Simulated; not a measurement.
Input (RI-MP2/aug-cc-pVTZ): A basis named .json is the Basis Set Exchange file of that set.

Input:
```yaml
crystal:
  periodic: [false, false, false]
  atoms:
    - {symbol: Ge, position_ang: [-0.00000000, -0.00000000, -0.38851526]}
    - {symbol: F, position_ang: [0.00000000, 0.00000000, 1.38138759]}
basis:
  gaussian:
    orbitals: aug-cc-pVTZ
    fitting: {mean_field: def2-universal-jkfit, correlation: aug-cc-pVTZ-RIFIT.json}
total_charge: 1
magnetization: {spin_polarized: false}
correlation: {method: mp2, electrons: outside_noble_gas}
```

Output:

```
WARN dft: RAYON_NUM_THREADS=1 ignored (pool sized by the plan → 1); use --threads N
Functional definition: HF
integrals: 0.03 GiB planned
343 factors; integrals over basis functions are off by at most 8.9e-1 eV
297 factors; integrals over basis functions are off by at most 1.3e2 eV
mean field: 0.19 GiB planned
mean field evaluation 1: about -59164.6042 eV, gradient 7.9e1 eV
mean field evaluation 2: about -59162.2005 eV, gradient 8.9e1 eV
mean field evaluation 4: about -59174.4921 eV, gradient 1.5e0 eV
mean field evaluation 8: about -59174.5054 eV, gradient 2.1e-6 eV
mean field evaluation 16: about -59160.9635 eV, gradient 5.4e-2 eV
mean field -59174.50535396 eV, -2174.6229618377 hartree, gradient 2.1e-6 eV, S^2 0.000000; 2 other end points of the search recorded, 0 dependent functions left out
15 core orbitals not correlated
reference -59174.50535396 eV, -2174.6229618377 hartree; 5, 5 occupied and 85, 85 virtual orbitals, 297 factors
second order -9.04860988 eV of doubles, -0.00000000 eV of singles
Total energy: -59183.55396384 eV, -2174.9554921173 hartree
```
